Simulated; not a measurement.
Ru+, configuration [Kr] 4d7 (the NIST ground configuration). All-electron calculation, scalar-relativistic Kohn-Sham, exchange-only LDA, spin-polarised, spherical densities, finite nucleus; open shells are filled with parallel spins first (spin-orbit coupling, left out, can overturn this in heavy ions); Fermi nuclear charge, rms radius 4.4809 fm. Program: a radial shooting solver on a logarithmic mesh with Libxc functionals.

Local quantities along the radius. ELF = 1/(1 + alpha^2) is the electron localisation function; alpha = (tau - tau_W)/tau_unif compares the Pauli kinetic energy density with that of the uniform gas (summed over spins); 4 pi r^2 rho is in e/bohr; s = |grad rho|/(2 (3 pi^2)^(1/3) rho^(4/3)) is the reduced gradient; -r V(r) is the screened charge that the Kohn-Sham potential of spin up presents (atomic units). tau is taken from the large components.

r (bohr),ELF,alpha,4 pi r^2 rho,s,-r V(r)
0.001139,1.000,0.02211,1.237,0.6899,43.77
0.00152,1.000,0.02202,2.064,0.6149,43.69
0.002027,0.999,0.02251,3.405,0.5612,43.58
0.002725,0.999,0.02379,5.610,0.5237,43.43
0.003635,0.999,0.02607,8.934,0.5017,43.24
0.004848,0.999,0.02991,13.85,0.4922,42.99
0.006466,0.999,0.03633,20.74,0.4947,42.65
0.008624,0.998,0.04744,29.61,0.5098,42.20
0.01159,0.995,0.06870,40.03,0.5405,41.60
0.01546,0.988,0.1109,49.45,0.5877,40.84
0.02063,0.959,0.2058,55.21,0.6526,39.89
0.02751,0.839,0.4375,55.00,0.7205,38.69
0.03669,0.525,0.9518,50.25,0.7211,37.21
0.04894,0.313,1.480,47.73,0.5360,35.41
0.06579,0.437,1.135,54.78,0.3101,33.21
0.08775,0.702,0.6522,66.82,0.3150,30.69
0.117,0.755,0.5702,68.07,0.4538,27.82
0.1561,0.493,1.014,53.86,0.5620,24.65
0.2082,0.298,1.535,44.86,0.3467,21.23
0.2799,0.607,0.8047,52.34,0.2245,17.61
0.3734,0.776,0.5373,50.41,0.4201,14.20
0.498,0.565,0.8766,29.17,0.7224,11.16
0.6642,0.185,2.102,14.46,0.5885,8.518
0.8858,0.580,0.8518,14.02,0.2784,6.261
1.191,0.750,0.5772,12.29,0.5081,4.322
1.588,0.558,0.8905,6.773,0.8036,2.990
2.119,0.274,1.630,2.733,1.152,2.194
2.826,0.105,2.923,0.8999,1.730,1.741
3.769,0.026,6.176,0.2167,3.107,1.454
5.067,0.003,19.76,0.02899,7.111,1.241
6.758,0.000,101.3,0.001941,20.59,1.102

On this mesh the ELF has minima near r = 0.049, 0.21, 0.66 bohr, which separate the shells, and maxima near 0.10 (0.76), 0.37 (0.78), 1.2 (0.75).

Timing: the calculation behind this took 0.21 s of wall time on one thread (processor not recorded).
